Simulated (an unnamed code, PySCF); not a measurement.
Gas-phase reaction 4 R1 → 4 P1 + P2, each structure at its B3LYP-D3(BJ)/def2-TZVP stationary point, reached from a drawn start (curvature not checked).
R1: C2H6 (SMILES CC), charge 0, multiplicity 1.
P1: CH4 (SMILES C), charge 0, multiplicity 1.
P2: C4H8 (SMILES C1CCC1), charge 0, multiplicity 1.

P less R. No zero-point or thermal terms.

Cores are frozen in the correlated methods. CBS: X⁻³ extrapolation of the correlation energy, Hartree–Fock from the larger set.

Run with the unnamed code; PySCF for the D3/D4 terms. Each number belongs to the level named beside it.

### Question
What reaction energy does PBE0-D3(BJ)/def2-TZVPP give?

### Answer
21.2 kcal/mol

### Question
Give the reaction energy at the level MP2/CBS(cc-pVTZ, cc-pVQZ) + ΔCCSD(T)/cc-pVTZ.

### Answer
19.9 kcal/mol

### Question
What is the computed reaction energy (revPBE-D3(BJ)/def2-TZVPP)?

### Answer
18.9 kcal/mol
